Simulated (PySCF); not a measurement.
## Fr⁴⁵⁺: ionisation energy

Fr⁴⁵⁺ [Kr] 4d6 [4d3/2^4 4d5/2^2, M_J = 4] → Fr⁴⁶⁺ [Kr] 4d5 [4d3/2^4 4d5/2^1, M_J = 5/2], as a difference of total energies. Computed with PySCF 2.14 in an uncontracted even-tempered set (16 s from 6 bohr⁻², ratio 2.8; 14 p from 7.8 bohr⁻², ratio 2.8; 9 d from 7.8 bohr⁻², ratio 2.8; 3 f from 32 bohr⁻², ratio 3), with the two-component X2C-1e Hamiltonian. Correlated levels: [Ar] 3d10 frozen; the 90 highest virtual spinors dropped. "Screened" scales the spin-orbit matrix elements by Boettger's factors to mimic the two-electron term; Breit and QED terms are absent.

```
                    method  ionisation energy (eV)
           GHF (spin-free)                  2392.7
          GMP2 (spin-free)                  2393.1
 GHF (screened spin-orbit)                  2384.1
GMP2 (screened spin-orbit)                  2383.8
```

Breit and QED terms and the two-electron picture change are absent.

The spin-free rows relax to the high-spin LS determinant and lack the spin-orbit shift.

The labels give the starting determinants; with spin-orbit coupling the two ends relaxed to ⟨J²⟩ = 20.00, ⟨L²⟩ = 13.30, ⟨S²⟩ = 2.92 and ⟨J²⟩ = 8.75, ⟨L²⟩ = 6.77, ⟨S²⟩ = 2.81.

For comparison: 2384 ± 4 eV (theoretical estimate listed by NIST; NIST Atomic Spectra Database, ionization energies).
